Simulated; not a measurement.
Reactions of `COC[SeH]`.

Program: an electronic-structure code. Geometries: PBE0-D4/def2-TZVP. ΔE: electronic, gas phase. CCSD(T)/CBS adds triple-zeta CCSD(T) − MP2 to the extrapolated MP2 energy (def2 sets, frozen cores). This one scheme is used for every species. Functionals use def2-TZVPP. def2 core potentials past Kr. For Ge, Se, Sn, Ta outer-core shells are correlated without core-valence functions, which leaves a few kJ/mol of doubt a bond. Scalar relativity is left out up to krypton. One conformer a species, not always the lowest.

```csv
reaction,PBE0-D4 (kJ/mol),ωB97M-V (kJ/mol),CCSD(T)/CBS(def2) (kJ/mol)
`COC[SeH]` + `BBCl` → `ClBB[SeH]` + `COC`,-133,-127,-132
`COC[SeH]` + `[SeH][SnH3]` → `[SeH][SnH2][SeH]` + `COC`,-116,-114,-121
`COC[SeH]` + `[SiH3]S` → `COCS[SiH3]` + H₂Se,-2,-3,0
`COC[SeH]` + CH₄ → `CC[SeH]` + CH₃OH,-18,-18,-23
`COC[SeH]` + H₂O → `COCO` + H₂Se,11,7,17
`COC[SeH]` + `C[O][GeH]([F])[SH]` → `C[O][GeH]([F])[S]C` + `OC[SeH]`,-26,-23,-26
`COC[SeH]` + `[OH][Ta]([OH])([OH])([F])[F]` → `C[O][Ta]([OH])([OH])([F])[F]` + `OC[SeH]`,-3,1,-1
`COC[SeH]` + `O[SiH](O)F` → `O[Si](O)(F)[SeH]` + `COC`,-95,-93,-92
`COC[SeH]` + `[OH][SnH3]` → `[OH][SnH2][SeH]` + `COC`,-122,-121,-127
`COC[SeH]` + `ClBCl` → `ClB(Cl)[SeH]` + `COC`,-98,-94,-97
```

Largest T1 diagnostic: 0.018, for `[OH][Ta]([OH])([OH])([F])[F]`.

Wall times of runs on species here (3 to 13 atoms): PBE0-D4/def2-TZVPP single point (25 runs), 0.2 to 7 s each on 2 to 4 threads, plus one NVIDIA H100 GPU for 2 of the runs; PBE0-D4/def2-TZVP vibrational analysis (18 runs), 0.8 s to 2.4 min each on 2 to 4 threads. They ran on various AMD EPYC and Arm Neoverse processors (where recorded). Some hosts and some GPUs were shared, so the times are rough. The program was a development build.
